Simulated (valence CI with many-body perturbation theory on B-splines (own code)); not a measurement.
Values are calculated unless marked as measured or tabulated.
**Rf83+: what the settings do**

Level of theory: valence CI with perturbative core correlation (CI+MBPT): three valence electrons over a frozen Dirac-Fock core [Ar], radial functions for each j: 6 s, 6 p, 5 d, 5 f, 1 g, with the one-electron correlation potential Σ1 (screened to all orders), the two-electron term Σ2, the three-electron term Σ3, Breit, model QED; selected single and double excitations, second order for the rest, scaled by the run's own slope (own B-spline code, finite nucleus).

No measured spectrum was set against this ion. As an estimate, large intervals hold to a few tenths of a per cent, small ones and those within an open d or f shell to about a per cent. The list stops below the first excitations out of the core. Only levels of the ground parity were solved; by the run's estimate the other parity begins above the list, which can be wrong where configurations are misplaced.

The reference run has the lowest level (3d3/2^3) J=3/2 and an ionisation energy of 11965.6 eV. Its largest variational space holds 1997 state functions.

Levels are named by their leading jj configuration (3d3/2^4 stands for four electrons in 3d with j = 3/2), which in mixed levels can hold well under half, so a name can repeat and another be missing.

Changed runs:
A. selection threshold (hartree) 2e-08 → 1e-05; scale of Σ2 1 → 0
B. QED terms on → off
C. Davidson tolerance 2e-05 → 0.001
D. start configuration 3d3 → 4d3 (bad on purpose)

Excitation energies of the reference run in cm⁻¹, and shifts in cm⁻¹:

```
                 Level  Reference      A      B  C
 (3d3/2^2 3d5/2) J=5/2    2820260  -6484  -6599  0
 (3d3/2^2 3d5/2) J=3/2    2894120  -4317  -6586  0
 (3d3/2^2 3d5/2) J=9/2    2915730  -6308  -6600  0
 (3d3/2^2 3d5/2) J=7/2    2937900  -4806  -6610  0
 (3d3/2^2 3d5/2) J=1/2    2960120  -2352  -6590  0
Ionisation energy (eV)    11965.6   -6.6   -0.6  0
```

No effect on these energies: C.

Run D: It gave no result: the start configuration must fill the lowest shells above the core. The program said: "4d is not the lowest shell of its kind above the core".

Time and hardware: 4 of the runs behind this took 15 to 16 s of wall time each, on one thread of Arm Neoverse V1. The hosts were shared with other jobs, which can slow a run.
